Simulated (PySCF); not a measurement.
Geometry (Å), atoms numbered from 1 in this order:
```xyz
24

Mo   -0.014    0.002   -1.345
N    -0.007    0.003    1.048
C     0.307    1.342    1.558
C    -1.319   -0.405    1.562
C     1.004   -0.936    1.548
H     0.344    1.343    2.665
H    -0.459    2.056    1.232
H     1.281    1.671    1.170
H    -2.085    0.312    1.243
H    -1.582   -1.397    1.171
H    -1.312   -0.448    2.668
H     0.786   -1.951    1.191
H     1.999   -0.647    1.188
H     1.016   -0.945    2.655
C     0.021   -0.039   -3.315
O     0.044   -0.066   -4.466
C     2.025    0.081   -1.381
O     3.167    0.134   -1.462
C    -2.050   -0.043   -1.465
O    -3.188   -0.058   -1.601
C    -0.085    2.036   -1.475
O    -0.131    3.173   -1.618
C     0.031   -2.038   -1.370
O     0.049   -3.182   -1.444
```

Geometry: PBE0-D3(BJ)/def2-SVP; GIAO shifts from PySCF 2.14.0 with density-fitted response routines, gas phase, scalar relativity only through the core potential, averaged over equivalent atoms.

At wB97X-D/pcSseg-1 (def2-TZVP on Mo) (323 basis functions):
| atoms | δ (ppm) |
| --- | --- |
| N2 | 29.9 |
| C15 | 229.2 |
| C17/C19/C21/C23 | 218.6 |
| C3/C4/C5 | 58.8 |
| H6/H7/H8/H9/H10/H11/H12/H13/H14 | 2.39 |
| O16 | 430.7 |
| O18/O20/O22/O24 | 416.7 |

Shifts are taken against calculated references (same method and geometry level): NH3 for $^{15}$N (σ = 263.98 ppm); TMS for $^{13}$C (σ = 184.54 ppm), $^{1}$H (σ = 31.38 ppm); H2O for $^{17}$O (σ = 333.19 ppm).

Task: Predict the values at PBE0/pcSseg-1 (def2-TZVP on Mo) on the same geometry.

Result: 
```
                          atoms  δ at PBE0/pcSseg-1 (def2-TZVP on Mo)  change
                             N2                                  36.7    +6.8
                            C15                                 226.4    -2.8
                C17/C19/C21/C23                                 216.1    -2.5
                       C3/C4/C5                                  59.1    +0.3
H6/H7/H8/H9/H10/H11/H12/H13/H14                                  2.43   +0.04
                            O16                                 430.8    +0.1
                O18/O20/O22/O24                                 415.1    -1.6
```

References, each an isolated molecule treated in the same way: $^{15}$N (σref 265.67) against NH3; TMS for $^{13}$C (σref 184.41), $^{1}$H (σref 31.27); $^{17}$O (σref 334.56) vs H2O.

The largest change is at N2 (nitrogen bonded to 3 C, Mo). Cost: 323 basis functions. The order of the carbon signals is the same at both levels.

Mo is described by an effective core potential, so it has no shielding of its own here; spin–orbit effects on the atoms bonded to it, which can be large, are absent, and the values of these neighbours are rough. Unscaled 17O shifts of doubly bonded oxygen tend to come out too high, by tens of ppm or more. Experimental scales use liquid or dissolved standards, which lie at an offset from isolated NH3 (liquid NH3: subtract about 20 ppm) and H2O (liquid H2O: subtract about 36 ppm).

Wall times with 24 atoms in the input: wB97X-D/pcSseg-1 Mo:def2-TZVP NMR shielding, 94 s; PBE0/pcSseg-1 Mo:def2-TZVP NMR shielding, 97 s. They ran on 2 threads of AMD EPYC 7R43. The times give a sense of scale, and aren't a controlled comparison. The hosts were shared with other jobs, which can slow a run.
